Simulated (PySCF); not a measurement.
Excitation energy of Ra by level of theory

Ra [Rn] 7s2 (1S) → Ra [Rn] 6d2 (3F), as a difference of total energies. All numbers are calculated (PySCF 2.14, scalar relativity by spin-free X2C-1e, in ANO-RCC-VTZP (9s8p5d3f2g, 97 functions)). The calculations carry no spin-orbit coupling.

| method | excitation energy (cm⁻¹) |
| --- | --- |
| UHF | 27283 |
| PBEsol | 26086 |
| CAM-B3LYP | 29519 |
| MN15 | 35274 |
